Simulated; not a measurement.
A set of 12 reactions (redistribution), with CCSD(T)/CBS values in kJ/mol:

```tsv
reaction	ΔE
`SP([SeH])BCl` + `B[SiH](N)F` → `NP(S)[SeH]` + `B[SiH](F)BCl`	123.4
`C[SiH2][O][ZnH]` + `[SiH3]NP` → `P[NH][ZnH]` + `C[SiH2]O[SiH3]`	-7.8
`C[Se][Ti]([F])([N](C)C)[N](C)C` + `[NH2][Hf]([Cl])([Cl])[Cl]` → `C[Se][Hf]([Cl])([Cl])[Cl]` + `C[N](C)[Ti]([NH2])([F])[N](C)C`	27.2
`B[C]1([AlH2])CC1` + `O[SiH2]O` → `O[SiH2][AlH2]` + `BC1(O)CC1`	210.1
`[F][Sb]([F])[Cl]` + `F[B]([AlH2])[SiH3]` → `[F][Sb]([SiH3])[Cl]` + `F[B](F)[AlH2]`	-138.9
`[BH2][AlH][OH]` + `B[SiH2]COC` → `CO[CH2][AlH][OH]` + `B[SiH2]B`	-12.4
`C[SiH2][O][ZnH]` + `C[B]1[O][AlH]1` → `C[SiH2][B]1[O][AlH]1` + `C[O][ZnH]`	250.6
`C[BH][GaH2]` + `B/C=C/CO` → `C[B]([GaH2])CO` + `BC=C`	-44.2
`[NH2][AlH][BH]F` + `[SiH3]O[SiH2]S` → `FBO[SiH3]` + `[NH2][AlH][SiH2]S`	-80.4
`CCB(N)N` + `CBOCO` → `NB(N)CO` + `CBOCC`	24.2
`C[SiH2][Se][Se]C` + `C=C[SiH2]O` → `C=C[Se][SiH2]C` + `C[Se][SiH2]O`	-0.3
`BN=C=O` + `ClB(Cl)[SeH]` → `O=C=NBCl` + `ClB[SeH]`	-20.6
```

Program: an electronic-structure code. Geometries: PBE0-D4/def2-TZVP. ΔE: electronic, gas phase. CBS: MP2 limit from def2 TZ/QZ plus the TZ coupled-cluster correction, frozen cores. This one scheme is used for every species. Functionals use def2-TZVPP. B3LYP here is the variant with VWN-RPA as its local correlation; programs differ in this. Elements past krypton have def2 core potentials. For Ga, Hf, Sb, Se, Ti outer-core shells are correlated without core-valence functions, which leaves a few kJ/mol of doubt a bond. Scalar relativity is left out up to krypton. One conformer a species, not always the lowest. Close contacts that the SMILES don't draw, and that count in the energies: O···Ga 2.33 Å in `C[B]([GaH2])CO`.

Task: Give the mean, mean absolute and largest difference (level minus CCSD(T)/CBS, kJ/mol) for: PBE-D4, r2SCAN-D4, PBE0-D4, B3LYP-D4, B2PLYP, PBE, r2SCAN, MP2/def2-TZVPP, CCSD/def2-TZVPP, CCSD(T)/def2-TZVPP, HF/def2-QZVPP, MP2/def2-QZVPP, HF/CBS(def2), MP2/CBS(def2). (Best estimate.)

Result: the program gave:
```tsv
level	mean	mean absolute	largest
PBE-D4	-8.0	10.3	-42.6
r2SCAN-D4	-3.8	4.6	-17.1
PBE0-D4	-5.3	6.2	-28.9
B3LYP-D4	-1.4	3.9	-9.6
B2PLYP	0.2	1.8	5.2
PBE	-8.3	11.2	-44.3
r2SCAN	-3.9	4.9	-17.5
MP2/def2-TZVPP	2.0	5.5	12.7
CCSD/def2-TZVPP	-0.6	2.2	-8.6
CCSD(T)/def2-TZVPP	-1.6	2.0	-6.6
HF/def2-QZVPP	6.3	9.8	26.9
MP2/def2-QZVPP	3.3	5.2	15.7
HF/CBS(def2)	6.4	9.8	27.2
MP2/CBS(def2)	3.6	5.3	16.6
```

The largest T1 diagnostic in the set is 0.022, for `C[N](C)[Ti]([NH2])([F])[N](C)C` (customary mark 0.02).

CCSD(T)/CBS is a level of theory with its own doubt, and the functionals carry their triple-zeta basis error, so these figures describe this set and don't rank the functionals.

Wall-clock times of runs on species here (4 to 25 atoms): PBE-D4/def2-TZVPP single point (47 runs), 0.95 to 33 s each on 2 to 11 threads, plus one NVIDIA H100 GPU for 5 of the runs; r2SCAN-D4/def2-TZVPP single point (47 runs), 1.8 to 60 s each on 2 to 11 threads, plus one NVIDIA H100 GPU for 5 of the runs; CCSD(T)/def2-QZVPP single point (2 runs), 19 to 23 s each on one NVIDIA H100 GPU, with 2 threads; PBE0-D4/def2-TZVP vibrational analysis (38 runs), 20 s to 6.1 min each on 2 to 4 threads, plus one NVIDIA H100 GPU for 3 of the runs. They ran on various AMD EPYC, Arm Neoverse and Intel Xeon processors (where recorded). Some hosts and some GPUs were shared with other jobs. The program was a development build.
